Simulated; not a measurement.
Consider the ligand exchange at a Ge–N bond: `[GeH3][NH]C1=C[SiH2]1` + `C1=CN1` → `[GeH3][N]1C=C1` + `NC1=C[SiH2]1`.

Calculated with an electronic-structure code (gas phase, PBE0-D4/def2-TZVP geometries, no zero-point term in ΔE). CBS: MP2 limit from def2 TZ/QZ plus the TZ coupled-cluster correction, frozen cores. DFT in def2-TZVPP. B3LYP here is the variant with VWN-RPA as its local correlation; programs differ in this. HSE06 is defined as in plane-wave codes. For Ge outer-core shells are correlated without core-valence functions, which leaves a few kJ/mol of doubt a bond. Scalar relativity is left out up to krypton. One conformer a species, not always the lowest.

```
             level  ΔE (kJ/mol)  difference from CCSD(T)/CBS
       LDA (SPW92)         16.5                         -9.6
            PBE-D4         18.5                         -7.6
         revPBE-D4         20.0                         -6.1
           BLYP-D4         19.0                         -7.1
         r2SCAN-D4         20.7                         -5.4
            B97M-V         21.8                         -4.3
           PBE0-D4         23.0                         -3.1
          B3LYP-D4         22.5                         -3.6
        r2SCAN0-D4         24.0                         -2.1
          HSE06-D4         22.9                         -3.2
          BHLYP-D4         27.0                          0.9
      CAM-B3LYP-D4         24.4                         -1.7
           ωB97X-V         25.3                         -0.8
           ωB97M-V         24.3                         -1.8
            B2PLYP         22.8                         -3.3
          PBE-QIDH         25.6                         -0.5
               PBE         16.9                         -9.2
            revPBE         16.8                         -9.3
              BLYP         16.1                        -10.0
            r2SCAN         20.1                         -6.0
              PBE0         21.5                         -4.6
             B3LYP         20.0                         -6.1
           r2SCANh         21.4                         -4.7
           r2SCAN0         23.3                         -2.8
             HSE06         21.4                         -4.7
             BHLYP         24.9                         -1.2
         CAM-B3LYP         22.7                         -3.4
           LC-ωPBE         24.6                         -1.5
RPA@PBE/def2-TZVPP         29.0                          2.9
       HF/def2-SVP         33.9                          7.8
      MP2/def2-SVP         30.9                          4.8
     CCSD/def2-SVP         33.1                          7.0
  CCSD(T)/def2-SVP         32.0                          5.9
     HF/def2-TZVPP         30.3                          4.2
    MP2/def2-TZVPP         26.4                          0.3
CCSD(T)/def2-TZVPP         28.2                          2.1
     HF/def2-QZVPP         30.2                          4.1
    MP2/def2-QZVPP         25.2                         -0.9
      HF/CBS(def2)         30.2                          4.1
     MP2/CBS(def2)         24.3                         -1.8
       CCSD(T)/CBS         26.1                            0
```

Largest T1 diagnostic among the species: 0.013.

From PBE to PBE0 (25 % exact exchange), in def2-TZVPP and without D4, ΔE moves by +4.6 kJ/mol. Leaving LDA and LC-ωPBE aside and taking each functional with its dispersion term where it has one, the values spread over 8.5 kJ/mol, from PBE-D4 to BHLYP-D4.

CCSD(T)/CBS has its own doubt, a few kJ/mol and more with outer-core shells, so smaller differences from it don't rank the levels.

Wall times of runs on species here (6 to 12 atoms): revPBE-D4/def2-TZVPP single point (4 runs), 0.75 to 2.2 s each; PBE-D4/def2-TZVPP single point (4 runs), 0.9 to 3.6 s each; CCSD(T)/def2-SVP single point (4 runs), 0.5 to 12 s each; r2SCAN0-D4/def2-TZVPP single point (4 runs), 1.5 to 6.5 s each; MP2/def2-QZVPP single point (4 runs), 4.4 to 35 s each; PBE0-D4/def2-TZVP vibrational analysis (4 runs), 23 s to 4 min each. They ran on 2 to 4 threads of various Arm Neoverse and Intel Xeon processors (where recorded). Some hosts were shared, and the program was a development build.
